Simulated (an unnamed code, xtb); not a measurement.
Species: BH, charge 0, multiplicity 3. SMILES: [BH]

Atoms: B1, H2. Bonds: B1-H2.

Optimised bond lengths (Å) and angles (degrees) at several levels: GFN2-xTB with xtb; HF/def2-TZVP with the unnamed code; SVWN5/def2-TZVP with the unnamed code; PBE/def2-TZVP with the unnamed code; B3LYP-D3(BJ)/def2-TZVP with the unnamed code.

| coordinate | GFN2-xTB | HF/def2-TZVP | SVWN5/def2-TZVP | PBE/def2-TZVP | B3LYP-D3(BJ)/def2-TZVP |
|---|---|---|---|---|---|
| B1-H2 | 1.156 | 1.179 | 1.208 | 1.202 | 1.192 |
